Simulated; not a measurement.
Effect of the nuclear size on the einsteinium ion Es+, [Rn] 5f11 7s1. All-electron calculation, Dirac Kohn-Sham, relativistic LDA (MacDonald-Vosko exchange, VWN5 correlation), spin-unpolarised, spherical densities, finite nucleus; open shells are shared between the two j in proportion to 2j + 1; Fermi nuclear charge, rms radius 5.85 fm. Program: a radial shooting solver on a logarithmic mesh with Libxc functionals. The rms radius is varied about that value; shifts are against it.

rms radius (fm)  total energy shift (eV)  density at nucleus (e/bohr^3)  1s1/2 shift (meV)  2s1/2 shift (meV)  5p1/2 shift (meV)  6s1/2 shift (meV)  6p1/2 shift (meV)  7s1/2 shift (meV)  7p1/2 (empty) shift (meV)
5.1192                              -166                      1.202e+07             -62400             -11400              -17.4              -39.6              -1.53              -3.46                      0.553
5.6574                             -44.6                      1.124e+07             -16700              -3050              -4.68              -10.6             -0.414             -0.929                      0.148
5.8505                                 0                      1.099e+07              0.000              0.000              0.000              0.000              0.000              0.000                      0.000
6.3478                               117                       1.04e+07              44000               7990               12.3               27.8               1.09               2.44                     -0.388
7.0206                               280                      9.711e+06             105000              19100               29.6               66.6               2.63               5.83                     -0.927

Slopes of the eigenvalues against <r^2> in GHz/fm^2, as finite differences over the two radii next to the reference (eigenvalue slopes, not the field-shift constants of lines): 1s1/2 1770000, 2s1/2 322000, 5p1/2 496, 6s1/2 1120, 6p1/2 43.9, 7s1/2 98.2, 7p1/2 (empty) -15.6.

Cost: 5 timed runs behind this took 0.24 s of wall time each, on one thread (processor not recorded).
